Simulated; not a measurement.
The numbers below are computed, except where a source is named.
Trend from Hf2+ to Rn2+: ionisation energy by Delta-SCF between NIST ground configurations, and size. Level of theory: scalar-relativistic Kohn-Sham, PBEsol, spin-polarised, spherical densities, point nucleus; open shells are filled with parallel spins first (spin-orbit coupling, left out, can overturn this in heavy ions) (a radial shooting solver on a logarithmic mesh with Libxc functionals).

species       configuration  configuration of the ion  IE (eV)  NIST (eV)       kind  r at 0.001 e/bohr^3 (bohr)
Hf2+          [Xe] 4f14 5d2             [Xe] 4f14 5d1   22.333      22.55     theory                        3.69
Ta2+          [Xe] 4f14 5d3             [Xe] 4f14 5d2   24.443         23     theory                        3.72
W2+           [Xe] 4f14 5d4             [Xe] 4f14 5d3   26.464       26.0  semi-emp.                        3.70
Re2+          [Xe] 4f14 5d5             [Xe] 4f14 5d4   28.420         27     theory                        3.66
Os2+          [Xe] 4f14 5d6             [Xe] 4f14 5d5   26.796         25     theory                        3.64
Ir2+          [Xe] 4f14 5d7             [Xe] 4f14 5d6   29.096         28     theory                        3.60
Pt2+          [Xe] 4f14 5d8             [Xe] 4f14 5d7   31.273         29     theory                        3.55
Au2+          [Xe] 4f14 5d9             [Xe] 4f14 5d8   33.358         30     theory                        3.50
Hg2+         [Xe] 4f14 5d10             [Xe] 4f14 5d9   35.379      34.49       exp.                        3.44
Tl2+     [Xe] 4f14 5d10 6s1            [Xe] 4f14 5d10   30.417     29.852       exp.                        3.59
Pb2+                   [Hg]        [Xe] 4f14 5d10 6s1   32.203     31.937       exp.                        3.67
Bi2+               [Hg] 6p1                      [Hg]   23.594     25.571       exp.                        3.91
Po2+               [Hg] 6p2                  [Hg] 6p1   26.169         27  semi-emp.                        4.00
At2+               [Hg] 6p3                  [Hg] 6p2   28.559      26.58  semi-emp.                        4.00
Rn2+               [Hg] 6p4                  [Hg] 6p3   28.546         29  semi-emp.                        4.00

Reference values: NIST Atomic Spectra Database (exp. = measured, semi-emp. = semi-empirical, theory = theoretical value adopted there). Open shells are spherical and high-spin; term and fine-structure splittings are not resolved. Spin-orbit splitting is averaged out at the scalar-relativistic level.

Cost: 30 timed runs behind this took 0.35 to 0.41 s of wall time each (median 0.38 s), on one thread (processor not recorded).
